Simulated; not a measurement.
Reactions of CH₃AlBrFO (`C[O][Al]([F])[Br]`).

Calculated with an electronic-structure code (gas phase, PBE0-D4/def2-TZVP geometries, no zero-point term in ΔE). CCSD(T)/CBS is the MP2 limit (def2-TZVPP, def2-QZVPP) plus CCSD(T) − MP2 in def2-TZVPP, frozen cores. This one scheme is used for every species, atoms too. Functionals use def2-TZVPP. B3LYP here is the variant with VWN-RPA as its local correlation; programs differ in this. Open shells (•) are unrestricted, without spin–orbit coupling. Spin–orbit coupling would lower the free atoms: a little for Al, C, F, O; clearly for Br. Bonds to Br, Zn are less sure, by a few kJ/mol each and by 10 to 20 or more in all where they break to atoms, as the def2 sets lack core-valence functions. Scalar relativity is left out up to krypton. One conformer a species, not always the lowest.

| reaction | MP2/CBS(def2) (eV) | B2PLYP (eV) | PBE0-D4 (eV) | B3LYP-D4 (eV) | CCSD(T)/CBS(def2) (eV) |
| --- | --- | --- | --- | --- | --- |
| `C[O][Al]([F])[Br]` + `C[N](C)[Zn][Cl]` → `C[O][Al]([F])[Cl]` + `C[N](C)[Zn][Br]` | -0.17 | -0.18 | -0.16 | -0.17 | -0.17 |
| `C[O][Al]([F])[Br]` + H–F → `[F][Al]([F])[Br]` + CH₃OH | -0.41 | -0.46 | -0.42 | -0.43 | -0.43 |
| `C[O][Al]([F])[Br]` → `[F][AlH][Br]` + `C=O` | 2.56 | 2.35 | 2.50 | 2.37 | 2.45 |
| `C[O][Al]([F])[Br]` + `CC[SiH2]O[SiH3]` → `C[CH2][Al]([F])[Br]` + `CO[SiH2]O[SiH3]` | 0.20 | 0.19 | 0.19 | 0.19 | 0.19 |
| `C[O][Al]([F])[Br]` → `[F][Al][Br]`• + `C[O]`• | 5.53 | 4.92 | 4.73 | 4.78 | 5.18 |
| `C[O][Al]([F])[Br]` + H₂O → `[OH][Al]([F])[Br]` + CH₃OH | 0.01 | -0.03 | -0.02 | -0.01 | 0.00 |
| `C[O][Al]([F])[Br]` → Al• + Br• + C• + F• + 3 H• + O• | 33.12 | 31.51 | 31.60 | 31.60 | 32.08 |
| `C[O][Al]([F])[Br]` + `O[SiH2][SiH](O)F` → `CO[SiH2][SiH](O)F` + `[OH][Al]([F])[Br]` | -0.04 | -0.03 | -0.02 | -0.03 | -0.04 |
| `C[O][Al]([F])[Br]` + `C[SiH2]C` → `C[O][Al]([CH3])[F]` + `C[SiH2]Br` | 0.50 | 0.48 | 0.47 | 0.47 | 0.50 |
| `C[O][Al]([F])[Br]` + H₂ → `C[O][AlH][F]` + HBr | 1.52 | 1.34 | 1.36 | 1.34 | 1.42 |

Largest T1 diagnostic: 0.019, for `C[O]`•.

Wall times of runs on species here (2 to 15 atoms): PBE0-D4/def2-TZVPP single point (24 runs), 0.05 to 9 s each on 2 to 8 threads, plus one NVIDIA H100 GPU for 3 of the runs; PBE0-D4/def2-TZVP vibrational analysis (22 runs), 0.15 s to 6.3 min each on 2 to 8 threads, plus one NVIDIA H100 GPU for one of the runs. They ran on various AMD EPYC and Arm Neoverse processors (where recorded). Some hosts and some GPUs were shared, so the times are rough. The program was a development build.
